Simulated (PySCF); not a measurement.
Choosing a molecule for a target property.

All species are isolated and taken at one optimised geometry, non-relativistic unless stated. Electronic properties by PySCF.

Dipoles, sizes and rotational constants follow the conformer. The torsions of the flexible species, by atom-mapped SMILES:
- `[CH3:1][CH2:2][O:3][CH2:4][CH2:5][CH2:6][SiH3:7]`: C1–C2–O3–C4 180°, C2–O3–C4–C5 -179°, O3–C4–C5–C6 60°, C4–C5–C6–Si7 62°
- `[CH3:1][C:2]#[C:3][CH2:4][SiH2:5][O:6][CH2:7][CH2:8][CH3:9]`: C3–C4–Si5–O6 180°, C4–Si5–O6–C7 180°, Si5–O6–C7–C8 180°, O6–C7–C8–C9 180°
- `[CH3:1][CH2:2][C@@H:3]([CH3:4])[CH2:5][SiH:6]([F:7])[F:8]`: C1–C2–C3–C4 68°, C2–C3–C5–Si6 66°, C3–C5–Si6–F7 154°
- `[F:1][C:2]([F:3])([F:4])[CH2:5][CH2:6][P:7]1[CH2:8][CH2:9][CH2:10]1`: F1–C2–C5–C6 180°, C2–C5–C6–P7 180°, C5–C6–P7–C8 -166°
- `[CH3:1][n:2]1[cH:3][cH:4][n+:5]([CH:6]2[CH2:7][CH2:8]2)[n:9]1`: C4–N5–C6–C7 -35°
- `[CH2:1]=[C:2]([CH3:3])[C@@H:4]1[SiH2:5][C@@H:6]1[O:7][CH2:8][CH3:9]`: C1–C2–C4–Si5 -154°, Si5–C6–O7–C8 -155°, C6–O7–C8–C9 176°
- `[CH3:1][CH:2]([CH3:3])[CH2:4][O:5][CH:6]=[C:7]=[O:8]`: C1–C2–C4–O5 173°, C2–C4–O5–C6 179°, C4–O5–C6–C7 2°

Problem. Wanted: smallest rotational constant between 0.4 GHz and 0.8 GHz (GFN2-xTB) and HOMO–LUMO gap above 7.4 eV (PBE0/pcSseg-1), at GFN2-xTB geometries. Which candidate meets both?
A. `CC#CC[SiH2]OCCC`
B. `Cn1cc[n+](C2CC2)n1`
C. `FC(F)(F)CCP1CCC1`
D. `CC[C@@H](C)C[SiH](F)F`
E. `O(CC)CCC[SiH3]`

Solution. D. Computed values:
```csv
species,smallest rotational constant,HOMO–LUMO gap
CC#CC[SiH2]OCCC,0.347 GHz,7.69 eV
FC(F)(F)CCP1CCC1,0.486 GHz,7.11 eV
CC[C@@H](C)C[SiH](F)F,0.737 GHz,9.40 eV
O(CC)CCC[SiH3],0.843 GHz,8.41 eV
Cn1cc[n+](C2CC2)n1,0.912 GHz,6.79 eV
```

Problem. Wanted: dipole moment above 2.6 D (PBE0/pcSseg-1) and HOMO energy below -8 eV (PBE0/pcSseg-1), at GFN2-xTB geometries. Which candidate meets both?
A. `CC[C@@H](C)C[SiH](F)F`
B. `[SiH2](CC#CC)OCCC`
C. `CCOCCC[SiH3]`
D. `C1P(CC1)CCC(F)(F)F`
E. `CC(C)COC=C=O`
F. `C=C(C)[C@@H]1[SiH2][C@@H]1OCC`

Solution. A. Computed values:
| species | dipole moment | HOMO energy |
| --- | --- | --- |
| C=C(C)[C@@H]1[SiH2][C@@H]1OCC | 0.53 D | -6.27 eV |
| [SiH2](CC#CC)OCCC | 0.89 D | -6.87 eV |
| CCOCCC[SiH3] | 1.11 D | -7.39 eV |
| CC(C)COC=C=O | 1.32 D | -6.13 eV |
| C1P(CC1)CCC(F)(F)F | 2.40 D | -6.76 eV |
| CC[C@@H](C)C[SiH](F)F | 2.79 D | -8.78 eV |

Timing: 7 timed runs behind this (PBE0/pcSseg-1 NMR shielding; inputs of 18 to 23 atoms) took 18 s to 2.6 min of wall time each (median 49 s), on one thread of various AMD EPYC and Intel Xeon processors (where recorded). Some hosts were shared, so the times are rough.
